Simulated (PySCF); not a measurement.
PySCF input (CCSD(T)/cc-pVDZ):

```python
from pyscf import gto, scf, mp, cc as ccmod

mol = gto.M(
    atom='''
    Al   -0.00000000   -0.00000000   -0.62737388
    N     0.00000000    0.00000000    1.16512291
    ''',
    basis='cc-pvdz',
    charge=0,
    spin=2,
    symmetry='C2v',
    verbose=4,
)

mf = scf.UHF(mol)
mf.conv_tol = 1e-10
mf.max_cycle = 100
mf.kernel()
mp2 = mp.MP2(mf, frozen=6).run()
cc = ccmod.CCSD(mf, frozen=6)
cc.max_cycle = 100
cc.kernel()
et = cc.ccsd_t()
print(f'E(CCSD(T)) = {cc.e_tot + et:.9f}')
```

Output:

```
PySCF version 2.14.0

[INPUT] verbose = 4
[INPUT] num. atoms = 2
[INPUT] num. electrons = 20
[INPUT] charge = 0
[INPUT] spin (= nelec alpha-beta = 2S) = 2
[INPUT] symmetry C2v subgroup None
[INPUT] Mole.unit = angstrom
[INPUT] Symbol           X                Y                Z      unit          X                Y                Z       unit  Magmom
[INPUT]  1 Al     0.000000000000   0.000000000000  -0.627373880000 AA    0.000000000000   0.000000000000  -1.185564810906 Bohr   0.0
[INPUT]  2 N      0.000000000000   0.000000000000   1.165122910000 AA    0.000000000000   0.000000000000   2.201763201356 Bohr   0.0

nuclear repulsion = 26.8648325968383
point group symmetry = Coov, use subgroup C2v
symmetry origin: [ 0.00000000e+00  0.00000000e+00 -6.61404149e-09]
symmetry axis x: [1. 0. 0.]
symmetry axis y: [0. 1. 0.]
symmetry axis z: [0. 0. 1.]
num. orbitals of irrep A1 = 16
num. orbitals of irrep A2 = 2
num. orbitals of irrep B1 = 7
num. orbitals of irrep B2 = 7
number of shells = 10
number of NR pGTOs = 67
number of NR cGTOs = 32
basis = cc-pvdz
ecp = {}

******** <class 'pyscf.scf.uhf_symm.SymAdaptedUHF'> ********
method = SymAdaptedUHF
initial guess = minao
damping factor = 0
level_shift factor = 0
DIIS = <class 'pyscf.scf.diis.CDIIS'>
diis_start_cycle = 1
diis_space = 8
diis_damp = 0
SCF conv_tol = 1e-10
SCF conv_tol_grad = None
SCF max_cycles = 100
direct_scf = True
direct_scf_tol = 1e-13
number electrons alpha = 11  beta = 9
Freeze 0 electrons in irreps []
    20 free electrons in irreps A1 A2 B1 B2
Set gradient conv threshold to 1e-05
init E= -295.922189545317
alpha HOMO (A1) = -0.170942858728304  LUMO (B1) = 0.0469188982386441
beta  HOMO (B1) = -0.2415493459665  LUMO (B2) = -0.241549345966499

WARN: HOMO -0.170942858728304 >= LUMO -0.241549345966499

WARN: alpha-A1 HOMO -0.170942858728304 > system LUMO -0.241549345966499

WARN: alpha-B1 HOMO -0.2415493459665 > system LUMO -0.241549345966499

WARN: alpha-B2 HOMO -0.241549345966499 > system LUMO -0.241549345966499

WARN: beta-A1 LUMO -0.170942858728304 < system HOMO -0.170942858728304

WARN: beta-B1 HOMO -0.2415493459665 > system LUMO -0.241549345966499

WARN: beta-B2 LUMO -0.241549345966499 < system HOMO -0.170942858728304

cycle= 1 E= -296.209470217044  delta_E= -0.287  |g|= 0.186  |ddm|= 1.01
alpha HOMO (B1) = -0.328353536291775  LUMO (B2) = 0.0181012658630251
beta  HOMO (B1) = -0.288399324155476  LUMO (A1) = -0.00391423904495936
  HOMO = -0.288399324155  LUMO = -0.00391423904496  gap/eV = 7.74123
cycle= 2 E= -296.240635989449  delta_E= -0.0312  |g|= 0.147  |ddm|= 0.374
alpha HOMO (A1) = -0.363637902560253  LUMO (B2) = 0.030148231002407
beta  HOMO (B1) = -0.34592753226732  LUMO (A1) = -0.00377885336837469
  HOMO = -0.345927532267  LUMO = -0.00377885336837  gap/eV = 9.31034
cycle= 3 E= -296.255536336269  delta_E= -0.0149  |g|= 0.0509  |ddm|= 0.124
alpha HOMO (A1) = -0.356924594223186  LUMO (B2) = 0.0416410922502735
beta  HOMO (B1) = -0.343290803260757  LUMO (B2) = 0.019233529958445
  HOMO = -0.343290803261  LUMO = 0.0192335299584  gap/eV = 9.86479
cycle= 4 E= -296.263496101729  delta_E= -0.00796  |g|= 0.0346  |ddm|= 0.111
alpha HOMO (A1) = -0.351830802975665  LUMO (B2) = 0.0457919679944316
beta  HOMO (B1) = -0.346490575162587  LUMO (B2) = 0.0125345466907536
  HOMO = -0.346490575163  LUMO = 0.0125345466908  gap/eV = 9.76957
cycle= 5 E= -296.26920270733  delta_E= -0.00571  |g|= 0.0203  |ddm|= 0.12
alpha HOMO (A1) = -0.344596343303043  LUMO (B2) = 0.0470351715743131
beta  HOMO (B1) = -0.343299962759287  LUMO (B2) = 0.0111954512901242
  HOMO = -0.343299962759  LUMO = 0.0111954512901  gap/eV = 9.64631
cycle= 6 E= -296.271237763289  delta_E= -0.00204  |g|= 0.0119  |ddm|= 0.0792
alpha HOMO (A1) = -0.33705229031882  LUMO (B2) = 0.0488361521998257
beta  HOMO (B1) = -0.342766656554514  LUMO (B2) = 0.0106912840376401
  HOMO = -0.337052290319  LUMO = 0.0106912840376  gap/eV = 9.46258
cycle= 7 E= -296.271942156651  delta_E= -0.000704  |g|= 0.00296  |ddm|= 0.0678
alpha HOMO (A1) = -0.336557498083727  LUMO (B2) = 0.0479813006655672
beta  HOMO (B1) = -0.341595489806873  LUMO (B2) = 0.0112490896023481
  HOMO = -0.336557498084  LUMO = 0.0112490896023  gap/eV = 9.46430
cycle= 8 E= -296.271967109045  delta_E= -2.5e-05  |g|= 0.00111  |ddm|= 0.0093
alpha HOMO (A1) = -0.335999587576445  LUMO (B2) = 0.0482965188706808
beta  HOMO (B1) = -0.341563600591797  LUMO (B2) = 0.0110932243198341
  HOMO = -0.335999587576  LUMO = 0.0110932243198  gap/eV = 9.44488
cycle= 9 E= -296.27197044249  delta_E= -3.33e-06  |g|= 0.000462  |ddm|= 0.00645
alpha HOMO (A1) = -0.336276412222559  LUMO (B2) = 0.0481216084305554
beta  HOMO (B1) = -0.341415345688731  LUMO (B2) = 0.011226664077062
  HOMO = -0.336276412223  LUMO = 0.0112266640771  gap/eV = 9.45604
cycle= 10 E= -296.271971005826  delta_E= -5.63e-07  |g|= 0.000216  |ddm|= 0.00252
alpha HOMO (A1) = -0.336179012842508  LUMO (B2) = 0.048172706431568
beta  HOMO (B1) = -0.341400732953554  LUMO (B2) = 0.0111992412570325
  HOMO = -0.336179012843  LUMO = 0.011199241257  gap/eV = 9.45264
cycle= 11 E= -296.271971144267  delta_E= -1.38e-07  |g|= 5.08e-05  |ddm|= 0.000972
alpha HOMO (A1) = -0.336189672123616  LUMO (B2) = 0.048159401677859
beta  HOMO (B1) = -0.34137373659558  LUMO (B2) = 0.0111997953185505
  HOMO = -0.336189672124  LUMO = 0.0111997953186  gap/eV = 9.45295
cycle= 12 E= -296.271971152935  delta_E= -8.67e-09  |g|= 2e-05  |ddm|= 0.000178
alpha HOMO (A1) = -0.336186436997113  LUMO (B2) = 0.0481591298318138
beta  HOMO (B1) = -0.341361525692457  LUMO (B2) = 0.0111984053872018
  HOMO = -0.336186436997  LUMO = 0.0111984053872  gap/eV = 9.45282
cycle= 13 E= -296.271971154698  delta_E= -1.76e-09  |g|= 1.25e-05  |ddm|= 7.93e-05
alpha HOMO (A1) = -0.336188988740785  LUMO (B2) = 0.0481584388288154
beta  HOMO (B1) = -0.341348611390082  LUMO (B2) = 0.0111982112672355
  HOMO = -0.336188988741  LUMO = 0.0111982112672  gap/eV = 9.45289
cycle= 14 E= -296.271971155928  delta_E= -1.23e-09  |g|= 6.5e-06  |ddm|= 7.4e-05
alpha HOMO (A1) = -0.336191273691544  LUMO (B2) = 0.0481591613013479
beta  HOMO (B1) = -0.34133934808577  LUMO (B2) = 0.0111977049888545
  HOMO = -0.336191273692  LUMO = 0.0111977049889  gap/eV = 9.45294
cycle= 15 E= -296.271971156302  delta_E= -3.75e-10  |g|= 2.23e-06  |ddm|= 5.23e-05
alpha HOMO (A1) = -0.336191994779208  LUMO (B2) = 0.0481593847841095
beta  HOMO (B1) = -0.34133705387337  LUMO (B2) = 0.0111971720539383
  HOMO = -0.336191994779  LUMO = 0.0111971720539  gap/eV = 9.45294
cycle= 16 E= -296.27197115633  delta_E= -2.71e-11  |g|= 5.55e-07  |ddm|= 1.6e-05
alpha HOMO (A1) = -0.336192114987162  LUMO (B2) = 0.0481593779396654
beta  HOMO (B1) = -0.341336794326752  LUMO (B2) = 0.0111971816484382
  HOMO = -0.336192114987  LUMO = 0.0111971816484  gap/eV = 9.45294
Extra cycle  E= -296.27197115633  delta_E= -2.84e-13  |g|= 3.13e-07  |ddm|= 1.44e-06
converged SCF energy = -296.27197115633  <S^2> = 2.0703457  2S+1 = 3.0465362

******** <class 'pyscf.mp.ump2.UMP2'> ********
nocc = (np.int64(5), np.int64(3)), nmo = (26, 26)
frozen orbitals 6
E(UMP2) = -296.419410867764  E_corr = -0.147439711434216
E(SCS-UMP2) = -296.418434769107  E_corr = -0.146463612777255
E_corr(same-spin) = -0.0351508164736206
E_corr(oppo-spin) = -0.112288894960596

******** <class 'pyscf.cc.uccsd.UCCSD'> ********
CC2 = 0
CCSD nocc = (np.int64(5), np.int64(3)), nmo = (26, 26)
frozen orbitals 6
max_cycle = 100
direct = 0
conv_tol = 1e-07
conv_tol_normt = 1e-06
diis_space = 6
diis_start_cycle = 0
diis_start_energy_diff = 1e+09
Init t2, MP2 energy = -0.147439709077622
Init E_corr(UCCSD) = -0.147439709077763
cycle = 1  E_corr(UCCSD) = -0.165508531955209  dE = -0.0180688229  norm(t1,t2) = 0.0926293
cycle = 2  E_corr(UCCSD) = -0.173001729977737  dE = -0.00749319802  norm(t1,t2) = 0.0430262
cycle = 3  E_corr(UCCSD) = -0.176918765250131  dE = -0.00391703527  norm(t1,t2) = 0.0326267
cycle = 4  E_corr(UCCSD) = -0.180151277858894  dE = -0.00323251261  norm(t1,t2) = 0.0205532
cycle = 5  E_corr(UCCSD) = -0.180899405769933  dE = -0.000748127911  norm(t1,t2) = 0.0138428
cycle = 6  E_corr(UCCSD) = -0.181500658741029  dE = -0.000601252971  norm(t1,t2) = 0.00507301
cycle = 7  E_corr(UCCSD) = -0.181587656432872  dE = -8.69976918e-05  norm(t1,t2) = 0.00178238
cycle = 8  E_corr(UCCSD) = -0.181591515506543  dE = -3.85907367e-06  norm(t1,t2) = 0.000738079
cycle = 9  E_corr(UCCSD) = -0.18158083318251  dE = 1.0682324e-05  norm(t1,t2) = 0.000375838
cycle = 10  E_corr(UCCSD) = -0.181583986880603  dE = -3.15369809e-06  norm(t1,t2) = 0.00016753
cycle = 11  E_corr(UCCSD) = -0.181580443723004  dE = 3.5431576e-06  norm(t1,t2) = 8.18297e-05
cycle = 12  E_corr(UCCSD) = -0.181578161775409  dE = 2.28194759e-06  norm(t1,t2) = 4.19634e-05
cycle = 13  E_corr(UCCSD) = -0.181577039113876  dE = 1.12266153e-06  norm(t1,t2) = 2.57441e-05
cycle = 14  E_corr(UCCSD) = -0.181577287544718  dE = -2.48430842e-07  norm(t1,t2) = 1.47848e-05
cycle = 15  E_corr(UCCSD) = -0.181577778290946  dE = -4.90746227e-07  norm(t1,t2) = 6.97283e-06
cycle = 16  E_corr(UCCSD) = -0.181577860868283  dE = -8.25773369e-08  norm(t1,t2) = 3.10259e-06
cycle = 17  E_corr(UCCSD) = -0.181577772467617  dE = 8.84006659e-08  norm(t1,t2) = 2.01126e-06
cycle = 18  E_corr(UCCSD) = -0.181577687325328  dE = 8.5142289e-08  norm(t1,t2) = 9.50822e-07
UCCSD converged
E(UCCSD) = -296.4535488436551  E_corr = -0.1815776873253278
UCCSD(T) correction = -0.00673848325945828
E(CCSD(T)) = -296.460287327
```
